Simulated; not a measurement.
Species: Cm73+. Configuration: [Ar] 3d5.

Method: Dirac Kohn-Sham, exchange-only PBE, spin-unpolarised, spherical densities, finite nucleus; open shells fill j = l - 1/2 first; Fermi nuclear charge, rms radius 5.8153 fm; computed with a radial shooting solver on a logarithmic mesh with Libxc functionals.

Energy parts (eV):
total: -692619.18
kinetic: 901078.65
electron-nucleus: -1665804.23
Hartree: 80238.95
exchange: -8132.56

Orbitals (lengths in bohr, moments of r in powers of bohr; <r^-3> diverges for s and p1/2):
orbital  occ.  eigenvalue (eV)  <1/r>  <r^-3>
1s1/2       2        -134121.5  132.4       -
2s1/2       2        -29986.15  33.98       -
2p1/2       2        -29225.13  33.96       -
2p3/2       4        -24438.69  24.08   41810
3s1/2       2        -11336.87  12.85       -
3p1/2       2        -11020.38  12.76       -
3p3/2       4        -9796.584  10.10   11750
3d3/2       4        -9347.837  9.958    2127
3d5/2       1        -9094.853  9.446    1600

The highest occupied level is 3d5/2 at -9094.9 eV. The density falls to 0.001 e/bohr^3 at r = 0.46 bohr. For comparison, the ionisation energy in NIST's Atomic Spectra Database is 9180 eV (theoretical). In exact Kohn-Sham theory the highest level is minus the ionisation energy, but local and semilocal functionals leave it too shallow, through self-interaction and a potential that decays too fast; potentials with the right tail come closer. The electron density at the nucleus is 8.593e+06 e/bohr^3.

Beside tabulated values, note that spin-unpolarised runs miss the spin-polarisation part of the exchange energy of open shells.

Timing: the run behind this needed 0.06 s (wall time) on one thread (processor not recorded).
